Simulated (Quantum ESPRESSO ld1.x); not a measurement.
Values are calculated unless marked as measured or tabulated.
All-electron atom: U XXII in [Xe] 4f14 5d3.

Code: ld1.x of Quantum ESPRESSO 7.5. Model: scalar-relativistic Kohn-Sham, LDA (Slater exchange, Perdew-Zunger correlation), spin-polarised, spherical densities, point nucleus; open shells are filled with parallel spins first.

Energy parts (eV):
total: -756706.8
kinetic: 891629.9
electron-nucleus: -1883809.5
Hartree: 247437.1
exchange-correlation: -11964.3

Orbitals (lengths in bohr, moments of r in powers of bohr; <r^-3> diverges for s and p1/2; r(90%) holds 90 % of the orbital's charge):
orbital  occ.  eigenvalue (eV)  <r^-3>  r(90%)       <r^4>
1s up       1          -116502       -  0.0253   1.955e-07
1s down     1          -116502       -  0.0253   1.955e-07
2s up       1         -22170.8       -  0.0895  0.00002678
2s down     1         -22170.0       -  0.0895  0.00002678
2p up       3         -18494.6   47510  0.0874  0.00002442
2p down     3         -18493.9   47510  0.0874  0.00002441
3s up       1         -5945.19       -   0.217   0.0009441
3s down     1         -5944.75       -   0.217   0.0009439
3p up       3         -4925.08   11540   0.227    0.001126
3p down     3         -4924.62   11540   0.227    0.001126
3d up       5         -4043.41    1283   0.214   0.0008678
3d down     5         -4042.77    1283   0.214   0.0008678
4s up       1         -1852.86       -   0.456     0.01889
4s down     1         -1852.08       -   0.456     0.01888
4p up       3         -1518.37    3061   0.496     0.02611
4p down     3         -1517.58    3061   0.496     0.02607
4d up       5         -1183.39   311.5   0.525     0.03231
4d down     5         -1182.46   311.6   0.525     0.03220
4f up       7         -828.730   70.26   0.539     0.03530
4f down     7         -827.748   70.37   0.538     0.03503
5s up       1         -742.620       -   0.899      0.2887
5s down     1         -739.034       -   0.898      0.2871
5p up       3         -630.752   840.5   0.991      0.4250
5p down     3         -626.736   845.1   0.991      0.4238
5d up       3         -509.752   80.08    1.10      0.6469
5d down     0         -505.559   80.30    1.11      0.6483
6s up       0         -395.654       -    1.55       2.640
6s down     0         -392.761       -    1.56       2.679
6p up       0         -348.572   335.3    1.70       3.770
6p down     0         -346.157   330.7    1.71       3.836

The highest occupied level is 5d up at -509.75 eV. For comparison, the ionisation energy in NIST's Atomic Spectra Database is 525 eV (theoretical). In exact Kohn-Sham theory the highest level is minus the ionisation energy; the functional's error, spin-orbit coupling or QED terms that a run lacks, the filling of open shells and the uncertainty of a tabulated value can all part the two. Summed over all electrons, <r^2> = 11.23 bohr^2, which gives a Langevin (diamagnetic) susceptibility term of -8.89 x 10^-6 cm^3/mol. Spin moment in Bohr magnetons: 3.

Beside tabulated values, note that scalar-relativistic runs lack spin-orbit coupling.

Run time: the calculation behind this took 0.89 s of wall time on one thread (processor not recorded).
